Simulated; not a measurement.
CH3AlOS can be A, `[AlH2][O]C=S`, or B, `C1[O][AlH][S]1`.

Program: an electronic-structure code. Geometries: PBE0-D4/def2-TZVP. ΔE: electronic, gas phase. CCSD(T)/CBS adds triple-zeta CCSD(T) − MP2 to the extrapolated MP2 energy (def2 sets, frozen cores). Functionals use def2-TZVPP. B3LYP here is the variant with VWN-RPA as its local correlation; programs differ in this. Each species was taken in one conformer, which may not be the lowest.

A:

Z-matrix (Å, degrees):
```
Al
O 1 1.725
H 1 1.577 2 116.7
H 1 1.569 2 114.9 3 -180.0
C 2 1.319 1 132.6 3 -0.0
S 5 1.612 2 125.1 1 180.0
H 5 1.097 2 114.2 1 0.0
```

B:

Z-matrix (Å, degrees):
```
C
Al 1 2.337
S 1 1.876 2 60.3
O 1 1.406 2 47.1 3 180.0
H 1 1.092 2 124.8 3 -92.2
H 1 1.092 2 124.8 3 92.2
H 2 1.568 1 168.1 3 180.0
```

Which isomer does CCSD(T)/CBS put lower? Give the gap. (Estimate.)

The calculation gave: B, by 29.9 kcal/mol.

Give E(B) − E(A) in kcal/mol with B3LYP-D4, LDA (SPW92), r2SCAN-D4, ωB97M-V, B3LYP, B2PLYP, PBE0-D4. (Best estimate.)

The program gave: B3LYP-D4 -25.6, LDA (SPW92) -32.8, r2SCAN-D4 -30.1, ωB97M-V -29.8, B3LYP -24.9, B2PLYP -26.6, PBE0-D4 -31.8. None reverses the order clearly.

Does the order hold for the free energy at 298.15 K (harmonic terms from PBE0-D4)? (An estimate is asked.)

The program gave: Yes: G(B) − G(A) = -24.7 kcal/mol, for one conformer each.

Largest T1 diagnostic: 0.018.

From PBE to PBE0 (25 % exact exchange), in def2-TZVPP and without D4, E(B) − E(A) moves by −2.6 kcal/mol. Leaving LDA and LC-ωPBE aside and taking each functional with its dispersion term where it has one, the values, not all of them listed here, spread over 9.9 kcal/mol, from PBE-QIDH to BLYP-D4. LDA lies −3.9 kcal/mol from PBE without D4.

Wall-clock times of runs on species here (7 atoms): BLYP-D4/def2-TZVPP single point (2 runs), 0.8 to 1.6 s each; PBE0-D4/def2-TZVPP single point (2 runs), 1.1 to 2.4 s each; r2SCAN-D4/def2-TZVPP single point (2 runs), 1.6 to 4.7 s each; B97M-V/def2-TZVPP single point (2 runs), 2.8 to 8.5 s each; PBE0-D4/def2-TZVP relaxation (2 runs), 11 to 19 s each; PBE0-D4/def2-TZVP vibrational analysis (2 runs), 33 to 78 s each. They ran on 2 threads of AMD EPYC 9R45 or Arm Neoverse V2. The hosts were shared, so the times are rough. The program was a development build.
